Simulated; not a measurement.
Results of a calculation; reference values are marked as such.
Valence configurations of the thorium ion Th+ (all share [Rn]). Code: a radial shooting solver on a logarithmic mesh with Libxc functionals. Model: scalar-relativistic Kohn-Sham, PBE, spin-unpolarised, spherical densities, finite nucleus; Fermi nuclear charge, rms radius 5.7848 fm. Energies are relative to 6d1 7s2; eigenvalues in eV.

[
 {"valence": "6d1 7s2", "E (eV)": "0.000", "e(5f)": "-", "e(6d)": "-9.529", "e(7p)": "-", "e(7s)": "-10.084"},
 {"valence": "5f1 7s2", "E (eV)": "-0.717", "e(5f)": "-8.246", "e(6d)": "-", "e(7p)": "-", "e(7s)": "-9.529"},
 {"valence": "6d2 7s1", "E (eV)": "0.671", "e(5f)": "-", "e(6d)": "-8.656", "e(7p)": "-", "e(7s)": "-9.447"},
 {"valence": "6d3", "E (eV)": "1.571", "e(5f)": "-", "e(6d)": "-7.821", "e(7p)": "-", "e(7s)": "-"},
 {"valence": "6d1 7s1 7p1", "E (eV)": "4.226", "e(5f)": "-", "e(6d)": "-10.467", "e(7p)": "-6.525", "e(7s)": "-10.796"},
 {"valence": "5f1 6d1 7s1", "E (eV)": "0.412", "e(5f)": "-7.036", "e(6d)": "-7.695", "e(7p)": "-", "e(7s)": "-8.920"},
 {"valence": "5f1 6d1 7p1", "E (eV)": "4.131", "e(5f)": "-8.246", "e(6d)": "-8.626", "e(7p)": "-5.900", "e(7s)": "-"},
 {"valence": "5f0.5 6d0.5 7s2", "E (eV)": "-0.595", "e(5f)": "-9.660", "e(6d)": "-9.006", "e(7p)": "-", "e(7s)": "-9.812"},
 {"valence": "6d0.5 7s1.5 7p1", "E (eV)": "4.095", "e(5f)": "-", "e(6d)": "-10.905", "e(7p)": "-6.722", "e(7s)": "-11.108"},
 {"valence": "7s2 7p1", "E (eV)": "4.027", "e(5f)": "-", "e(6d)": "-", "e(7p)": "-6.918", "e(7s)": "-11.419"}
]

NIST lists [Rn] 6d1 7s2 as the ground configuration; this level of theory puts 5f1 7s2 lower, by 0.717 eV. The energies are those of spherical spin-averaged densities, not of single terms.

Run times: 10 timed runs behind this took 0.17 to 0.21 s of wall time each (median 0.2 s), on one thread (processor not recorded).
